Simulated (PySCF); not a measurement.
# La(mal)3 at several levels of theory

Computed with PySCF 2.14.0 (density fitting, no spin-orbit coupling) at the geometry relaxed with TPSS:

```xyz
25
La(mal)3 (singlet)
La    0.0000    0.0000    0.0000
O     1.9865   -0.5141    1.3181
O     1.9865    0.5141   -1.3181
C     3.2492   -0.4521    1.1547
C     3.2492    0.4521   -1.1547
C     3.9178    0.0000    0.0000
H     3.8775   -0.7893    2.0073
H     3.8775    0.7893   -2.0073
H     5.0119    0.0000    0.0000
O    -0.5480    1.9774    1.3181
O    -1.4384    1.4633   -1.3181
C    -1.2331    3.0399    1.1547
C    -2.0161    2.5878   -1.1547
C    -1.9589    3.3929    0.0000
H    -1.2552    3.7527    2.0073
H    -2.6223    2.9633   -2.0073
H    -2.5059    4.3404    0.0000
O    -1.4384   -1.4633    1.3181
O    -0.5481   -1.9774   -1.3181
C    -2.0161   -2.5878    1.1547
C    -1.2331   -3.0399   -1.1547
C    -1.9589   -3.3929    0.0000
H    -2.6223   -2.9633    2.0073
H    -1.2552   -3.7527   -2.0073
H    -2.5059   -4.3404    0.0000
```

```csv
level,basis,state,HOMO (eV),gap (eV),charge on La1 (e),population of f-type functions on La1 (polarisation alone where 4f lies in the core),dipole about the centre of mass (D),largest force component (eV/Å)
TPSS,"La lcecp-1-SVP with ECP46, O def2-SVP, C def2-SVP, H def2-SVP",singlet,-5.71,3.34,1.33,0.08,0.00,0.02
revPBE,the same,singlet,-5.66,3.22,1.26,0.08,0.00,0.19
```

In the lcecp rows the 4f levels are missing from HOMO and gap, and the state counts the valence alone.

Charges are Mulliken's, which hang on the basis. The relaxation used the grid (50, 194), these runs (75, 302) or, all-electron (x2c bases, spin-free X2C Hamiltonian), (99, 590).

Question: A further run in the first row's basis gives HOMO (eV) -8.93, gap (eV) 9.46, charge on La1 (e) 1.43, population of f-type functions on La1 (polarisation alone where 4f lies in the core) 0.08, dipole about the centre of mass (D) 0.00, largest force component (eV/Å) 0.95. Which level was it?
A. PBE
B. r2SCAN
C. wB97X

Answer: C. The others give HOMO -5.72 eV (PBE); -5.97 eV (r2SCAN).

In the first row's basis the gap widens with exact exchange: 3.2 to 3.5 eV for PBE, revPBE, TPSS, r2SCAN (none); 9.5 eV for wB97X (rising or full at long range).

No frequency check is given that shows the relaxed geometry to be a minimum.

Run times: 5 timed runs behind this (inputs of 25 atoms) took 28 to 48 s of wall time each (median 37 s), on 8 threads of Arm Neoverse V1. The hosts were shared with other jobs.
